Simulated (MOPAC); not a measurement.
MOPAC input (PM7):

```
PM7 FORCE THERMO(298,298) PRECISE LET CHARGE=1 GEO-OK AUX(PRECISION=9) THREADS=1
CH2F

C    -0.60519471 1    0.04793796 1    0.01523361 1
F     0.66102683 1   -0.05236022 1   -0.01663898 1
H    -1.19754057 1   -0.90673206 1    0.02721869 1
H    -1.03981033 1    1.08395271 1    0.02909859 1
```

Output:

```
 *******************************************************************************
 **                                                                           **
 **                              MOPAC v23.2.5                                **
 **                                                                           **
 *******************************************************************************
 ** MOPAC's Digital Object Identifier: https://doi.org/10.5281/zenodo.6511958 **
 **                                                                           **
 ** Please cite the open-source release paper for use of this MOPAC version:  **
 ** J. E. Moussa and J. J. P. Stewart (2026)                                  **
 ** MOPAC: An open-source semiempirical molecular orbital program             **
 ** J. Open Source Softw., 11(119), 8025, https://doi.org/10.21105/joss.08025 **
 *******************************************************************************

                              PM7 CALCULATION RESULTS

 *******************************************************************************
 *  PM7        - The PM7 Hamiltonian to be used
 *  GEO-OK     - OVERRIDE INTERATOMIC DISTANCE AND OTHER SAFETY CHECKS
 *
 *
 *
 *                 CHARGE ON SYSTEM = +1
 *
 *
 *
 *  LET        - OVERRIDE SOME SAFETY CHECKS
 *  PRECISE    - TIGHTER CRITERIA TO BE USED
 *  FORCE      - FORCE CALCULATION SPECIFIED
 *  AUX        - OUTPUT AUXILIARY INFORMATION
 *  THERMO     - THERMODYNAMIC QUANTITIES TO BE CALCULATED
 *******************************************************************************
PM7 FORCE THERMO(298,298) PRECISE LET CHARGE=1 GEO-OK AUX(PRECISION=9) THREADS=1
 CH2F

   ATOM   CHEMICAL          X               Y               Z
  NUMBER   SYMBOL      (ANGSTROMS)     (ANGSTROMS)     (ANGSTROMS)

     1       C         -0.60519471  *   0.04793796  *   0.01523361  *
     2       F          0.66102683  *  -0.05236022  *  -0.01663898  *
     3       H         -1.19754057  *  -0.90673206  *   0.02721869  *
     4       H         -1.03981033  *   1.08395271  *   0.02909859  *

          CARTESIAN COORDINATES

    NO.       ATOM           X           Y           Z

     1         C         -0.6052      0.0479      0.0152
     2         F          0.6610     -0.0524     -0.0166
     3         H         -1.1975     -0.9067      0.0272
     4         H         -1.0398      1.0840      0.0291

 General Reference for PM7:
 "Optimization of Parameters for Semiempirical Methods VI: More Modifications to the
 NDDO Approximations and Re-optimization of Parameters", J. J. P. Stewart, J. Mol. Mod., 1:32, 19 (2013)
 https://link.springer.com/article/10.1007/s00894-012-1667-x

           Empirical Formula: C H2 F  =     4 atoms

      MOLECULAR POINT GROUP   :   C2v

      RHF CALCULATION, NO. OF DOUBLY OCCUPIED LEVELS = 6

          HEAT OF FORMATION =     201.805168 KCALS/MOLE

          CARTESIAN COORDINATE DERIVATIVES

   NUMBER  ATOM         X            Y            Z

     1       C     -0.011116    -0.000511     0.000000
     2       F      0.013163     0.000038    -0.000000
     3       H     -0.001121    -0.001399     0.000000
     4       H     -0.000927     0.001872     0.000000

 DIPOLE           X         Y         Z       TOTAL
 POINT-CHG.    -1.022     0.000    -0.000     1.022
 HYBRID         0.390    -0.000     0.000     0.390
 SUM           -0.633     0.000    -0.000     0.633

          GRADIENT NORM =   0.01745

          MOLECULAR WEIGHT =   33.03

          ROTATIONAL CONSTANTS IN CM(-1)

          A =    8.38852636   B =    1.12027971   C =    0.98829399

           PRINCIPAL MOMENTS OF INERTIA IN UNITS OF 10**(-40)*GRAM-CM**2

          A =        3.3370   B =       24.9873   C =       28.3243

          ORIENTATION OF MOLECULE IN FORCE CALCULATION

    NO.       ATOM         X         Y         Z

     1          C      -0.6995   -0.0000    0.0000
     2          F       0.5711   -0.0000    0.0000
     3          H      -1.2147    0.9985    0.0000
     4          H      -1.2147   -0.9985   -0.0000

    FIRST DERIVATIVES WILL BE USED IN THE CALCULATION OF SECOND DERIVATIVES

    FOR POINT-GROUP C2v  THERE ARE   4 UNIQUE SYMMETRY FUNCTIONS.


(To convert to Hartree/Bohr^2, multiply by (10^(-21) x N x a0^2)/(4.184 x 627.51) =  0.0642)

           FORCE MATRIX IN MILLIDYNES/ANGSTROM

                  C  1       F  2       H  3       H  4
 ------------------------------------------------------
     C    1  13.897598
     F    2  10.274741  11.262908
     H    3   3.152822   0.761921   3.545219
     H    4   3.152617   0.761660   0.420151   3.545219

          HEAT OF FORMATION =     201.805168 KCALS/MOLE

          ZERO POINT ENERGY      14.407 KCAL/MOL

           NORMAL COORDINATE ANALYSIS (Total motion = 1 Angstrom)

   Root No.       1         2         3         4         5         6

                 1 B2      1 B1      1 A1      2 A1      2 B2      3 A1

                1059.2    1170.1    1277.6    1579.9    2483.9    2507.5

           1   -0.0000    0.0000   -0.0045    0.3387   -0.0000    0.0400
           2   -0.0893    0.0000   -0.0000   -0.0000   -0.0649    0.0000
           3   -0.0000   -0.1035    0.0000    0.0000   -0.0000   -0.0000
           4    0.0000   -0.0000   -0.0411   -0.2091   -0.0000   -0.0002
           5    0.0405   -0.0000    0.0000    0.0000   -0.0019   -0.0000
           6    0.0000    0.0189   -0.0000   -0.0000   -0.0000    0.0000
           7    0.4083   -0.0000    0.4145   -0.0476   -0.2319   -0.2360
           8    0.1503   -0.0000    0.2364   -0.2211    0.4049    0.4179
           9    0.0000    0.4388    0.0000   -0.0000    0.0000    0.0000
          10   -0.4083   -0.0000    0.4145   -0.0476    0.2319   -0.2360
          11    0.1503   -0.0000   -0.2364    0.2211    0.4049   -0.4179
          12    0.0000    0.4388   -0.0000    0.0000    0.0000   -0.0000

           MASS-WEIGHTED COORDINATE ANALYSIS (NORMAL COORDINATES)

   Root No.       1         2         3         4         5         6

                 1 B2      1 B1      1 A1      2 A1      2 B2      3 A1

                1059.2    1170.1    1277.6    1579.9    2483.9    2507.5

           1   -0.0000    0.0000   -0.0222    0.7721   -0.0000    0.1993
           2   -0.4340    0.0000   -0.0000   -0.0000   -0.3216    0.0000
           3   -0.0000   -0.4958    0.0000    0.0000   -0.0000   -0.0000
           4    0.0000   -0.0000   -0.2558   -0.5994   -0.0000   -0.0015
           5    0.2476   -0.0000    0.0000    0.0000   -0.0119   -0.0000
           6    0.0000    0.1137   -0.0000   -0.0000   -0.0000    0.0000
           7    0.5748   -0.0000    0.5936   -0.0314   -0.3328   -0.3407
           8    0.2116   -0.0000    0.3386   -0.1460    0.5809    0.6034
           9    0.0000    0.6088    0.0000   -0.0000    0.0000    0.0000
          10   -0.5748   -0.0000    0.5936   -0.0314    0.3328   -0.3407
          11    0.2116   -0.0000   -0.3386    0.1460    0.5809   -0.6034
          12    0.0000    0.6088   -0.0000    0.0000    0.0000   -0.0000

          DESCRIPTION OF VIBRATIONS

 VIBRATION          1    1B2         ATOM PAIR     ENERGY CONTRIBUTION    RADIAL
 FREQUENCY          1059.19         C 1 -- H 3         +44.2% ( 79.0%)     12.9%
 TRANSITION DIPOLE   0.2238         C 1 -- H 4         +44.2% ( 79.0%)     12.9%
 TRAVEL (Ang.)       0.2854         C 1 -- F 2         +11.7% ( 40.6%)      0.0%
 REDUCED MASS        0.7813
 EFFECTIVE MASS      3.4117
 FORCE CONSTANT      0.5165

 VIBRATION          2    1B1         ATOM PAIR     ENERGY CONTRIBUTION    RADIAL
 FREQUENCY          1170.12         C 1 -- H 4         +46.0% ( 61.6%)      0.0%
 TRANSITION DIPOLE   0.0074         C 1 -- H 3         +46.0% ( 61.6%)      0.0%
 TRAVEL (Ang.)       0.2394         C 1 -- F 2          +8.1% ( 25.9%)      0.0%
 REDUCED MASS        1.0056
 EFFECTIVE MASS      2.7309
 FORCE CONSTANT      0.8112

 VIBRATION          3    1A1         ATOM PAIR     ENERGY CONTRIBUTION    RADIAL
 FREQUENCY          1277.58         C 1 -- H 4         +47.7% ( 58.9%)      0.1%
 TRANSITION DIPOLE   0.2810         C 1 -- H 3         +47.7% ( 58.9%)      0.1%
 TRAVEL (Ang.)       0.3183         C 1 -- F 2          +4.5% ( 18.1%)    100.0%
 REDUCED MASS        0.5210
 EFFECTIVE MASS      1.8409
 FORCE CONSTANT      0.5011

 VIBRATION          4    2A1         ATOM PAIR     ENERGY CONTRIBUTION    RADIAL
 FREQUENCY          1579.90         C 1 -- F 2         +54.2% ( 99.3%)    100.0%
 TRANSITION DIPOLE   2.8198         C 1 -- H 4         +22.9% ( 64.5%)      8.5%
 TRAVEL (Ang.)       0.0797         C 1 -- H 3         +22.9% ( 64.5%)      8.5%
 REDUCED MASS        6.7215
 EFFECTIVE MASS     14.0315
 FORCE CONSTANT      9.8850

 VIBRATION          5    2B2         ATOM PAIR     ENERGY CONTRIBUTION    RADIAL
 FREQUENCY          2483.90         C 1 -- H 3         +49.3% ( 72.6%)     98.5%
 TRANSITION DIPOLE   1.4106         C 1 -- H 4         +49.3% ( 72.6%)     98.5%
 TRAVEL (Ang.)       0.2256         C 1 -- F 2          +1.3% ( 11.9%)      0.0%
 REDUCED MASS        0.5334
 EFFECTIVE MASS      1.6053
 FORCE CONSTANT      1.9390

 VIBRATION          6    3A1         ATOM PAIR     ENERGY CONTRIBUTION    RADIAL
 FREQUENCY          2507.50         C 1 -- H 4         +49.4% ( 69.6%)     93.7%
 TRANSITION DIPOLE   0.7341         C 1 -- H 3         +49.4% ( 69.6%)     93.7%
 TRAVEL (Ang.)       0.2358         C 1 -- F 2          +1.1% ( 10.5%)    100.0%
 REDUCED MASS        0.4837
 EFFECTIVE MASS      1.2717
 FORCE CONSTANT      1.7917

      SYMMETRY NUMBER FOR POINT-GROUP C2v =  2

          SYSTEM IS A GROUND STATE

 CH2F

          MOLECULE IS NOT LINEAR

          THERE ARE  6 GENUINE VIBRATIONS IN THIS SYSTEM
          THIS THERMODYNAMICS CALCULATION IS LIMITED TO
          MOLECULES WHICH HAVE NO INTERNAL ROTATIONS

                    CALCULATED THERMODYNAMIC PROPERTIES
                                          *
   TEMP. (K)   PARTITION FUNCTION   H.O.F.    ENTHALPY  HEAT CAPACITY ENTROPY
                                   KCAL/MOL   CAL/MOLE    CAL/K/MOL  CAL/K/MOL

 298.00  VIB.     0.1012D+01                    40.0855     0.7598     0.1587
         ROT.     0.8668D+03                   888.2803     2.9808    16.4239
         INT.     0.8774D+03                   928.3658     3.7406    16.5826
         TRA.     0.1835D+27                  1480.4672     4.9680    36.4133
         TOT.                      201.805    2408.8330     8.7086    52.9959

   *: NOTE: HEATS OF FORMATION ARE RELATIVE TO THE
            ELEMENTS IN THEIR STANDARD STATE AT 298K
              (=  Standard Enthalpy of Formation).

            Hvib:  Zero-point energy is not included.
                   frequencies of less than zero cm-1 are not included.
            Hrot = (3/2)RT
            Htra = (3/2)RT + pV = (5/2)RT

            Heat capacity is Cp, not Cv

          For more information, see: HTTP://OpenMOPAC.net/Manual/thermochemistry.html

           FORCE CONSTANT IN CARTESIAN COORDINATES (Millidynes/A)

    ATOM   CHEMICAL       X               Y               Z
   NUMBER   SYMBOL  FORCE CONSTANT  FORCE CONSTANT  FORCE CONSTANT

      1       C       12.302381        6.009804        2.382717
      2       F       11.234389        0.778639        0.199539
      3       H        1.402322        2.768354        0.301329
      4       H        1.402322        2.768353        0.301329

 **********************
 *                    *
 * JOB ENDED NORMALLY *
 *                    *
 **********************

 == MOPAC DONE ==
```

The dipole moment of an ion depends on the origin.
